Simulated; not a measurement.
All-electron atom: Hs in [Rn] 5f14 6d6 7s2.

Calculated with a radial shooting solver on a logarithmic mesh with Libxc functionals: scalar-relativistic Kohn-Sham, LDA (Slater exchange, VWN5 correlation), spin-polarised, spherical densities, finite nucleus; open shells are filled with parallel spins first (spin-orbit coupling, left out, can overturn this in heavy ions); Fermi nuclear charge, rms radius 5.97 fm (estimated from 0.836 A^(1/3) + 0.57 fm); hard spherical wall at 6 bohr.

Energy parts (hartree):
part                        energy
total                  -42505.1776
kinetic                 54565.3104
electron-nucleus      -111793.5213
Hartree                 15339.7881
exchange-correlation     -616.7547

Orbitals (lengths in bohr, moments of r in powers of bohr; <r^-3> diverges for s and p1/2):
1s up: occ. 1; eigenvalue (hartree) -6394.341
1s down: occ. 1; eigenvalue (hartree) -6394.341
2s up: occ. 1; eigenvalue (hartree) -1278.560
2s down: occ. 1; eigenvalue (hartree) -1278.556
2p up: occ. 3; eigenvalue (hartree) -985.6806; <r^-3> 97360
2p down: occ. 3; eigenvalue (hartree) -985.6773; <r^-3> 97360
3s up: occ. 1; eigenvalue (hartree) -338.8968
3s down: occ. 1; eigenvalue (hartree) -338.8952
3p up: occ. 3; eigenvalue (hartree) -260.2999; <r^-3> 25210
3p down: occ. 3; eigenvalue (hartree) -260.2983; <r^-3> 25210
3d up: occ. 5; eigenvalue (hartree) -208.6686; <r^-3> 2337
3d down: occ. 5; eigenvalue (hartree) -208.6661; <r^-3> 2337
4s up: occ. 1; eigenvalue (hartree) -94.50212
4s down: occ. 1; eigenvalue (hartree) -94.49909
4p up: occ. 3; eigenvalue (hartree) -69.02133; <r^-3> 7193
4p down: occ. 3; eigenvalue (hartree) -69.01837; <r^-3> 7193
4d up: occ. 5; eigenvalue (hartree) -49.36730; <r^-3> 625.3
4d down: occ. 5; eigenvalue (hartree) -49.36392; <r^-3> 625.3
4f up: occ. 7; eigenvalue (hartree) -30.54350; <r^-3> 146.4
4f down: occ. 7; eigenvalue (hartree) -30.54031; <r^-3> 146.4
5s up: occ. 1; eigenvalue (hartree) -23.40861
5s down: occ. 1; eigenvalue (hartree) -23.40205
5p up: occ. 3; eigenvalue (hartree) -14.99872; <r^-3> 2000
5p down: occ. 3; eigenvalue (hartree) -14.99248; <r^-3> 2000
5d up: occ. 5; eigenvalue (hartree) -7.97626; <r^-3> 150.6
5d down: occ. 5; eigenvalue (hartree) -7.96919; <r^-3> 150.6
5f up: occ. 7; eigenvalue (hartree) -1.54789; <r^-3> 23.34
5f down: occ. 7; eigenvalue (hartree) -1.53190; <r^-3> 23.51
6s up: occ. 1; eigenvalue (hartree) -3.83195
6s down: occ. 1; eigenvalue (hartree) -3.80023
6p up: occ. 3; eigenvalue (hartree) -1.72932; <r^-3> 351.7
6p down: occ. 3; eigenvalue (hartree) -1.67359; <r^-3> 358.8
6d up: occ. 5; eigenvalue (hartree) -0.19400; <r^-3> 12.35
6d down: occ. 1; eigenvalue (hartree) -0.12575; <r^-3> 12.10
6f up: occ. 0; eigenvalue (hartree) 0.42874; <r^-3> 0.3132
6f down: occ. 0; eigenvalue (hartree) 0.45553; <r^-3> 0.2573
7s up: occ. 1; eigenvalue (hartree) -0.28321
7s down: occ. 1; eigenvalue (hartree) -0.22798
7p up: occ. 0; eigenvalue (hartree) 0.02907; <r^-3> 38.29
7p down: occ. 0; eigenvalue (hartree) 0.06188; <r^-3> 34.54
7d up: occ. 0; eigenvalue (hartree) 0.37683; <r^-3> 5.181
7d down: occ. 0; eigenvalue (hartree) 0.40126; <r^-3> 5.480

The highest occupied level is 6d down at -3.422 eV. Spin moment in Bohr magnetons: 4.

Run time: the calculation behind this took 0.45 s on one thread (processor not recorded).
